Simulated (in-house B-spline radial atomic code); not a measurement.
Response and correlation of Fr VIII (Fr7+)

Closed shell [Xe] 4f14 5d10 6s2. Computed with an all-electron radial atomic-structure program (B-spline basis): Dirac-Hartree-Fock, relativistic RPA (time-dependent Dirac-Hartree-Fock) for the response and second-order many-body perturbation theory for correlation, no-pair Dirac-Coulomb Hamiltonian, finite nucleus.

Command:
```bash
python run_mb.py task.json out
```
Settings (nuclear radius in fm, box in bohr, cutoff in hartree):
```
basis_form          2
Z                   87
core_configuration  [Xe] 4f14 5d10 6s2
rms_radius          5.6951
mass_number         223
speed_of_light      137.036
box_radius          8.526
lmax                7
intervals           60
virtual_cutoff      189225.0
```

Time taken, with all properties: 14 s on 1 thread of Intel(R) Xeon(R) 6975P-C, on a shared host.

```
multipole (bohr³, bohr⁵, bohr⁷)  uncoupled  coupled RPA
                         dipole     4.8691       4.3115
                     quadrupole     5.1474       5.8841
                       octupole      18.81            ?
```

(1) What is the coupled octupole polarisability?

(2) Which subshells carry the dipole polarisability?

(3) What does the dipole shielding factor come to?

Dipole polarisability at imaginary frequency:

| u (Eh) | α(iu) (bohr³) |
| --- | --- |
| 0 | 4.311 |
| 0.453 | 3.499 |
| 1.13 | 2.188 |
| 2.26 | 1.275 |
| 3.39 | 0.8542 |
| 4.53 | 0.6084 |
| 6.79 | 0.3545 |
| 9.05 | 0.2345 |
| 11.3 | 0.1692 |
| 15.8 | 0.1029 |
| 22.6 | 0.06018 |
| 33.9 | 0.03216 |
| 45.3 | 0.02014 |
| 67.9 | 0.01015 |
| 113 | 0.004078 |
| 226 | 0.001104 |

(4) What dispersion coefficients follow for two such ions (the dispersion part alone)?

Lowest J = 1 odd-parity excitations:

```
energy (eV)  oscillator strength  leading channel  weight
     12.989                0.129     6s1/2 → p1/2   0.947
     23.026                 1.65     6s1/2 → p3/2    0.92
     55.831               0.0954     6s1/2 → p1/2   0.974
     57.415                0.161     5d3/2 → p1/2   0.885
     58.663                0.156     6s1/2 → p3/2   0.929
     59.867                0.819     5d5/2 → p3/2   0.835
      64.71                0.134     5d3/2 → p3/2   0.959
     73.138               0.0289     5d5/2 → f5/2    0.72
```

For an outer ns² shell RPA puts the lowest triplet far too low, and second order misses the ns²-np² near-degeneracy.

Second-order correlation energy by the highest angular momentum of the excited pair (hartree): s -0.0355, p -0.3204, d -0.8162, f -1.855, g -1.534, h -0.5569, i -0.2569, k -0.1295.

(5) What is the second-order correlation energy at the partial-wave limit?

Answers

(1) 22.731 atomic units, +21 % against the uncoupled value.

(2) 6s1/2 83.9 %, 5d5/2 10.0 %, 5d3/2 6.2 %.

(3) The dipole shielding factor is 0.917, against the exact N/Z = 80/87 = 0.920 of the non-relativistic theorem.

(4) C6 = (3/π)∫α(iu)²du = 17.7 hartree·bohr⁶ and C8 = 152.1 hartree·bohr⁸.

(5) The listed waves sum to -5.5045 hartree; extrapolating the increments as (l + 1/2)⁻⁴ gives -5.7691 hartree, -1.96 eV per electron.
